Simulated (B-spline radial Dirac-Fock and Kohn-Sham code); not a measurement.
# The K-LL Auger spectrum of Cf¹³⁺

System: the Cf¹³⁺ ion, configuration [Xe] 4f14 5d10 5f3 6s2 6p2.

Input file task.json (cfg lists n, l and occupation; rrms is the nuclear radius in fm):

```json
{"items": [{
  "Z": 98,
  "q": 13,
  "cfg": [[1, 0, 2], [2, 0, 2], [2, 1, 6], [3, 0, 2], [3, 1, 6], [3, 2, 10], [4, 0, 2], [4, 1, 6], [4, 2, 10], [4, 3, 14], [5, 0, 2], [5, 1, 6], [5, 2, 10], [5, 3, 3], [6, 0, 2], [6, 1, 2]],
  "A": 251,
  "rrms": 5.8435,
  "do": ["binding", "quiet", "double"]
}]}
```

Command: `python xray_run.py task.json out`

Level of theory: relaxed Dirac-Fock hole states (ΔSCF) with Breit and QED corrections and a finite nucleus; an atomic code on a B-spline grid. The two-hole levels come from diagonalising the Coulomb interaction among the jj configurations; intensities are independent-particle Coulomb rates. Kinetic energies are from the vacuum level. Electron correlation is not included. Open outer shells are spectators and are not coupled to the holes. The rates lack the Breit term, which in heavy atoms raises K-L1L1 and K-L1L2. Labels follow the leading weight; the literature often keeps the label of the LS limit.

| kinetic energy (eV) | J | leading jj holes (weight) | leading LS term (weight) | intensity (%) |
| --- | --- | --- | --- | --- |
| 82258.8 | 0 | L1L1 (1.00) | ¹S0 (1.00) | 17.4 |
| 83170.4 | 1 | L1L2 (1.00) | ³P1 (0.65) | 25.5 |
| 83229.0 | 0 | L1L2 (1.00) | ³P0 (1.00) | 5.0 |
| 83967.6 | 0 | L2L2 (1.00) | ³P0 (0.66) | 2.3 |
| 88363.2 | 1 | L1L3 (1.00) | ¹P1 (0.65) | 9.9 |
| 88482.8 | 2 | L1L3 (1.00) | ³P2 (1.00) | 3.2 |
| 89267.5 | 2 | L2L3 (1.00) | ¹D2 (0.67) | 28.4 |
| 89301.5 | 1 | L2L3 (1.00) | ³P1 (1.00) | 0.2 |
| 94456.5 | 0 | L3L3 (1.00) | ¹S0 (0.66) | 0.7 |
| 94527.4 | 2 | L3L3 (1.00) | ³P2 (0.67) | 7.5 |

The strongest line, by its leading LS label ¹D2, lies at 89267.5 eV. The mean weight of the leading component is 1.00 in jj and 0.80 in LS coupling, so jj labels describe these levels better.

Values without a named source are computed, but for edge energies of neutral atoms, which are taken from tables.
